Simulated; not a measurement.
Molecule: CH$_{5}$O$_{3}$Si, net charge 0, doublet state. It need not be the lowest isomer of its formula. 
Geometry from a B3LYP-D3(BJ)/def2-TZVP optimisation:
SMILES: O[Si](O)(O)[CH2]
```xyz
10

Si    -0.0127    -0.0052     0.0101
C     -1.7481     0.5725    -0.0456
O      0.2222    -1.5097    -0.6068
O      0.9705     0.9494    -0.9102
O      0.3800    -0.0252     1.6011
H     -2.2558     0.7993    -0.9763
H     -2.3558     0.6809     0.8447
H      0.5816    -1.5596    -1.4963
H      0.9364     1.8981    -0.7658
H      1.1787    -0.4963     1.8528
```
Charge 0, spin multiplicity 2.

Basis-set convergence of Hartree-Fock and MP2 correlation energies (hartree) with the program. Valence correlation only, unless marked. UHF or UKS for open shells. No spin-orbit coupling. Non-relativistic.

```csv
basis,functions,E(HF),"E(corr, MP2)"
cc-pV(D+d)Z,104,-554.44278,-0.76619
cc-pV(T+d)Z,229,?,?
```

### Question
Complete the blanks.

### Answer

- cc-pV(T+d)Z, E(HF): -554.56713
- cc-pV(T+d)Z, E(corr, MP2): -0.98015
